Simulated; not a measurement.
Basis sets compared for Cu(CNMe)(SH) (C2H4CuNS). Charge 0, multiplicity 1. Geometry r2SCAN-D4/def2-SVP. The program on 4 threads of Arm Neoverse V1 on a shared host; times are rough, and most runs start from earlier orbitals.

```csv
atom,x (Å),y (Å),z (Å)
Cu1,0.917,-0.971,1.652
C2,0.036,-0.149,0.317
N3,-0.536,0.388,-0.559
C4,-1.225,1.030,-1.605
H5,-2.264,1.230,-1.302
H6,-1.232,0.392,-2.502
H7,-0.736,1.985,-1.850
S8,1.932,-1.949,3.263
H9,3.106,-1.956,2.587
```

Binding counts from free atoms (Cu doublet, C triplet, N quartet, H doublet, S triplet) in the same basis, without a counterpoise term.

```json
{"level": "PBE-D4/def2-SVP", "functions": "111", "energy (Eh)": "-2171.0731", "HOMO (eV)": "-4.27", "LUMO (eV)": "-1.81", "binding per atom (eV)": "4.03", "wall time": "1.1 s"}
{"level": "PBE-D4/def2-TZVP", "functions": "199", "energy (Eh)": "-2171.6145", "HOMO (eV)": "-4.65", "LUMO (eV)": "-2.08", "binding per atom (eV)": "3.96", "wall time": "2.1 s"}
{"level": "r2SCAN-D4/def2-TZVP", "functions": "199", "energy (Eh)": "-2172.0712", "HOMO (eV)": "-4.86", "LUMO (eV)": "-1.92", "binding per atom (eV)": "3.85", "wall time": "4.6 s"}
{"level": "PBE0-D4/def2-SVP", "functions": "111", "energy (Eh)": "-2171.1096", "HOMO (eV)": "-5.28", "LUMO (eV)": "-0.96", "binding per atom (eV)": "3.87", "wall time": "1.6 s"}
{"level": "PBE0-D4/def2-TZVP (with forces)", "functions": "199", "energy (Eh)": "-2171.6385", "HOMO (eV)": "-5.63", "LUMO (eV)": "-1.19", "binding per atom (eV)": "3.82", "wall time": "4.4 s"}
```

**Question.** Estimate the rows for PBE-D4/def2-TZVPD, r2SCAN-D4/def2-TZVPD, PBE0-D4/def2-TZVPD.

**Answer.** 
```
               level  functions  energy (Eh)  HOMO (eV)  LUMO (eV)  binding per atom (eV)  wall time
   PBE-D4/def2-TZVPD        241   -2171.6182      -4.79      -2.21                   3.97      3.7 s
r2SCAN-D4/def2-TZVPD        241   -2172.0739      -4.96      -2.02                   3.85      7.5 s
  PBE0-D4/def2-TZVPD        241   -2171.6415      -5.75      -1.34                   3.82        6 s
```
